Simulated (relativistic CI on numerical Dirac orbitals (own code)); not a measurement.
# Forbidden lines of Cm XLVIII

Calculated at this level of theory: Dirac-Coulomb-Breit CI, separate exchange-only KLI orbitals for each configuration, model QED (radiative potential, 1s self-energy scaled to tabulated hydrogen-like ionisation energies), unscaled Slater integrals (own radial code, finite nucleus).

Configuration list (outside the closed core [Ar] 3d10): 4s2.4p6.4d10.4f3, 4s2.4p6.4d9.4f4, 4s2.4p6.4d10.4f2.5s, 4s2.4p5.4d10.4f4, 4s2.4p6.4d10.4f2.5p, 4s2.4p6.4d10.4f.5s2, 4s.4p6.4d10.4f4, 4s2.4p6.4d10.4f.5s.5p, 4s2.4p6.4d10.4f2.5d, 4s2.4p6.4d9.4f3.5s, 4s2.4p6.4d9.4f2.5s2, 4s2.4p6.4d10.4f2.6s, 4s.4p6.4d10.4f2.5s2. Levels of other configurations are missing.

```tsv
λ vac (nm)	Lower	Upper	Type	A (s⁻¹)	gf	Branching (%)
37.379	4s2.4p6.4d10.4f3 4I°_9/2 [1]	4s2.4p6.4d10.4f3 2H°_9/2 [16]	M1	1.26e+03	2.65e-07	26.7
39.269	4s2.4p6.4d10.4f3 4G°_5/2 [3]	4s2.4p6.4d10.4f3 4D°_7/2 [23]	M1	4.22e+03	7.80e-07	16.3
40.292	4s2.4p6.4d10.4f3 4I°_9/2 [1]	4s2.4p6.4d10.4f3 2I°_11/2 [15]	M1	2.42e+03	7.07e-07	53.1
44.393	4s2.4p6.4d10.4f3 4I°_9/2 [1]	4s2.4p6.4d10.4f3 4G°_7/2 [11]	M1	1.62e+03	3.83e-07	3.6
48.545	4s2.4p6.4d10.4f3 4I°_11/2 [4]	4s2.4p6.4d10.4f3 2H°_11/2 [21]	M1	1.35e+04	5.74e-06	23.4
50.947	4s2.4p6.4d10.4f3 4I°_9/2 [1]	4s2.4p6.4d10.4f3 2G°_7/2 [9]	M1	1.09e+04	3.40e-06	94.5
51.052	4s2.4p6.4d10.4f3 4I°_11/2 [4]	4s2.4p6.4d10.4f3 2H°_9/2 [18]	M1	1.20e+04	4.69e-06	11.7
55.034	4s2.4p6.4d10.4f3 2D°_3/2 [2]	4s2.4p6.4d10.4f3 4D°_5/2 [13]	M1	2.09e+04	5.69e-06	44.4
55.348	4s2.4p6.4d10.4f3 2D°_3/2 [2]	4s2.4p6.4d10.4f3 4D°_1/2 [12]	M1	3.57e+04	3.28e-06	97.6
56.658	4s2.4p6.4d10.4f3 4F°_5/2 [7]	4s2.4p6.4d10.4f3 2D°_5/2 [24]	M1	7.54e+03	2.18e-06	12.4
57.482	4s2.4p6.4d10.4f3 4S°_3/2 [8]	4s2.4p6.4d10.4f3 2D°_5/2 [24]	M1	1.96e+04	5.82e-06	32.2
57.647	4s2.4p6.4d10.4f3 2G°_7/2 [9]	4s2.4p6.4d10.4f3 2D°_5/2 [24]	M1	1.95e+04	5.84e-06	32.1
58.493	4s2.4p6.4d10.4f3 2G°_9/2 [5]	4s2.4p6.4d10.4f3 2H°_11/2 [21]	M1	3.68e+04	2.27e-05	63.6
59.221	4s2.4p6.4d10.4f3 4I°_9/2 [1]	4s2.4p6.4d10.4f3 2G°_9/2 [5]	M1	4.70e+04	2.47e-05	99.2
60.358	4s2.4p6.4d10.4f3 2G°_7/2 [9]	4s2.4p6.4d10.4f3 4D°_7/2 [23]	M1	2.19e+03	9.58e-07	8.5
61.164	4s2.4p6.4d10.4f3 4I°_11/2 [4]	4s2.4p6.4d10.4f3 4I°_13/2 [17]	M1	1.09e+05	8.54e-05	91.5
62.172	4s2.4p6.4d10.4f3 2G°_9/2 [5]	4s2.4p6.4d10.4f3 2H°_9/2 [18]	M1	6.60e+04	3.82e-05	64.5
63.415	4s2.4p6.4d10.4f3 4F°_5/2 [7]	4s2.4p6.4d10.4f3 4S°_3/2 [22]	M1	1.13e+04	2.73e-06	12.3
64.449	4s2.4p6.4d10.4f3 4S°_3/2 [8]	4s2.4p6.4d10.4f3 4S°_3/2 [22]	M1	7.45e+04	1.86e-05	80.6
66.165	4s2.4p6.4d10.4f3 2K°_13/2 [6]	4s2.4p6.4d10.4f3 2H°_11/2 [21]	M1	5.07e+03	4.00e-06	8.8
66.960	4s2.4p6.4d10.4f3 4G°_7/2 [11]	4s2.4p6.4d10.4f3 2H°_9/2 [25]	M1	5.74e+04	3.86e-05	70.3
67.664	4s2.4p6.4d10.4f3 2K°_13/2 [6]	4s2.4p6.4d10.4f3 4I°_15/2 [19]	M1	3.07e+04	3.37e-05	56.7
69.208	4s2.4p6.4d10.4f3 4G°_7/2 [11]	4s2.4p6.4d10.4f3 2D°_5/2 [24]	M1	7.54e+03	3.25e-06	12.4
69.314	4s2.4p6.4d10.4f3 4F°_5/2 [7]	4s2.4p6.4d10.4f3 4F°_7/2 [20]	M1	6.01e+04	3.46e-05	70.6
70.799	4s2.4p6.4d10.4f3 2G°_7/2 [9]	4s2.4p6.4d10.4f3 4F°_7/2 [20]	M1	1.97e+04	1.18e-05	23.1
71.092	4s2.4p6.4d10.4f3 4G°_5/2 [3]	4s2.4p6.4d10.4f3 4D°_3/2 [14]	M1	1.50e+04	4.54e-06	85.4
71.226	4s2.4p6.4d10.4f3 4G°_5/2 [3]	4s2.4p6.4d10.4f3 4D°_5/2 [13]	M1	2.54e+04	1.16e-05	54.1
73.153	4s2.4p6.4d10.4f3 4G°_7/2 [11]	4s2.4p6.4d10.4f3 4D°_7/2 [23]	M1	4.19e+03	2.69e-06	16.2
74.726	4s2.4p6.4d10.4f3 4I°_9/2 [1]	4s2.4p6.4d10.4f3 4I°_11/2 [4]	M1	7.25e+04	7.28e-05	100.0
74.952	4s2.4p6.4d10.4f3 2G°_7/2 [9]	4s2.4p6.4d10.4f3 2H°_9/2 [18]	M1	2.21e+04	1.86e-05	21.7
77.047	4s2.4p6.4d10.4f3 2D°_3/2 [2]	4s2.4p6.4d10.4f3 4S°_3/2 [8]	M1	3.34e+04	1.19e-05	95.6
78.578	4s2.4p6.4d10.4f3 2D°_3/2 [2]	4s2.4p6.4d10.4f3 4F°_5/2 [7]	M1	3.49e+04	1.94e-05	93.0
82.111	4s2.4p6.4d10.4f3 4D°_3/2 [14]	4s2.4p6.4d10.4f3 2D°_5/2 [24]	M1	5.81e+03	3.52e-06	9.6
84.777	4s2.4p6.4d10.4f3 4G°_5/2 [3]	4s2.4p6.4d10.4f3 4G°_7/2 [11]	M1	4.35e+04	3.75e-05	96.1
85.830	4s2.4p6.4d10.4f3 2K°_15/2 [10]	4s2.4p6.4d10.4f3 4I°_15/2 [19]	M1	2.30e+04	4.06e-05	42.5
87.441	4s2.4p6.4d10.4f3 4I°_11/2 [4]	4s2.4p6.4d10.4f3 2I°_11/2 [15]	M1	8.17e+02	1.12e-06	17.9
87.521	4s2.4p6.4d10.4f3 4D°_5/2 [13]	4s2.4p6.4d10.4f3 4D°_7/2 [23]	M1	1.26e+04	1.16e-05	48.8
89.074	4s2.4p6.4d10.4f3 4G°_7/2 [11]	4s2.4p6.4d10.4f3 4F°_7/2 [20]	M1	2.95e+03	2.80e-06	3.5
92.050	4s2.4p6.4d10.4f3 2K°_13/2 [6]	4s2.4p6.4d10.4f3 4I°_13/2 [17]	M1	9.97e+03	1.77e-05	8.4
96.856	4s2.4p6.4d10.4f3 4D°_5/2 [13]	4s2.4p6.4d10.4f3 4S°_3/2 [22]	M1	4.78e+03	2.69e-06	5.2
101.35	4s2.4p6.4d10.4f3 2G°_9/2 [5]	4s2.4p6.4d10.4f3 2H°_9/2 [16]	M1	1.99e+03	3.06e-06	42.0
109.13	4s2.4p6.4d10.4f3 2I°_11/2 [15]	4s2.4p6.4d10.4f3 2H°_11/2 [21]	M1	1.82e+03	3.90e-06	3.1
116.34	4s2.4p6.4d10.4f3 4G°_5/2 [3]	4s2.4p6.4d10.4f3 4F°_5/2 [7]	M1	2.62e+03	3.19e-06	7.0
126.06	4s2.4p6.4d10.4f3 2G°_9/2 [5]	4s2.4p6.4d10.4f3 2I°_11/2 [15]	M1	9.87e+02	2.82e-06	21.6
182.29	4s2.4p6.4d10.4f3 4I°_11/2 [4]	4s2.4p6.4d10.4f3 2K°_13/2 [6]	M1	2.92e+03	2.04e-05	99.9
```

Terms are leading LS components. Brackets give the number of a level in order of energy, since labels repeat. The list gives strong lines, with weight on those to low levels, among the lowest 200 of 2977 levels, so that lines to higher ones, which can be the strongest, are missing. Levels whose partners in the same complex of configurations lie outside the list can be far off, and so can their lines. Rates are taken at the computed energies, electric ones in the length gauge.

At this charge energies of transitions that change n are usually good to better than 1 %, and those within a shell (Δn = 0) to a few per cent.

LS names give the leading component of a level, which can be under half, so a name can repeat, a term be missing and a line seem to break the LS rules.

The calculation behind this took 2.6 s of wall time on one thread (processor not recorded).
